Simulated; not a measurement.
Exchange energies: the exact (Fock) value of the Kohn-Sham orbitals and density-functional approximations, as 100 (|E| - |E exact|)/|E exact|, negative where the magnitude is too small. Species: Pb70+ [Ne] 3s2; F2+ [He] 2s2 2p3; Eu+ [Xe] 4f7 6s1. All-electron calculation, non-relativistic Kohn-Sham, LDA (Slater exchange, Perdew-Wang correlation), spin-polarised, spherical densities, point nucleus. Program: a radial shooting solver on a logarithmic mesh with Libxc functionals. Every spin shell is full or empty, so the densities are truly spherical. Functionals are evaluated on that one density, not self-consistently.

functional          Pb70+       F2+       Eu+
exact (hartree)  -146.304  -9.15470  -230.122
LDA                 -7.54    -10.23     -4.19
B88                 -0.03     -0.16     +0.20
revPBE              -0.19     -0.05     -0.12
RPBE                -0.07     +0.17     -0.08
PW86                +0.29     +0.50     -0.14
OPTX                +0.24     -0.07     +1.69
AM05                -6.60     -8.45     -3.93
EV93                +0.93     +2.61     -0.28
r2SCAN              -0.19     -0.09     -0.04
Tao-Mo              -0.46     +0.15     -0.69

Cost: 3 timed runs behind this took 0.14 to 0.4 s of wall time each, on one thread (processor not recorded).
